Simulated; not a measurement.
Series [SnX3]-: PBE0-D4/def2-TZVPD single points on relaxed structures, gas phase. Core potentials for Sn, no spin–orbit coupling. The structures are stationary points that may keep the symmetry of their start. Remarks come from the PBE and PBE0 runs and from stability tests at other levels; not every state was tested. A HOMO above zero means that the electron is unbound at that level and held by the basis, or that self-interaction error raises the level; the energy of removing that electron tells which.

```tsv
species	atoms	state	geometry	HOMO (eV)	vertical IE (eV)	point group (within 0.1 Å)	remarks
[SnF3]- (SnF3⁻)	4	singlet	PBE0-D4/def2-TZVPD	-2.33	4.50	C3v	–
[SnBr3]- (SnBr3⁻)	4	singlet	B3LYP-D4/def2-SVPD	-2.98	4.60	C3v	–
[SnH3]- (SnH3⁻)	4	singlet	PBE-D4/def2-TZVPD	-0.44	2.38	C3v	HOMO above zero at PBE or PBE0
[SnCl3]- (SnCl3⁻)	4	singlet	PBE-D4/def2-SVPD	-2.98	4.74	C3v	–
```

Q: Estimate the rows for [SnMe3]- (C3H9Sn⁻) (singlet, PBE0-D4/def2-SVPD geometry).

A: 
```tsv
species	atoms	state	geometry	HOMO (eV)	vertical IE (eV)	point group (within 0.1 Å)	remarks
[SnMe3]- (C3H9Sn⁻)	13	singlet	PBE0-D4/def2-SVPD	-0.32	1.98	–	HOMO above zero at PBE or PBE0
```

The vertical IE (eV) runs from 1.98 ([SnMe3]-) to 4.74 ([SnCl3]-).

Cost: 20 of the runs behind this (inputs of 4 to 13 atoms) needed 0.45 to 27 s of wall time each (median 6.1 s), on 4 threads of various Arm Neoverse and Intel Xeon processors. Of these: PBE-D4/def2-SVPD relaxation (4 atoms), 2.4 s; PBE0-D4/def2-SVPD relaxation (13 atoms), 13 s. Each time covers all that its run computed. The hosts were shared, and the program was a development build.
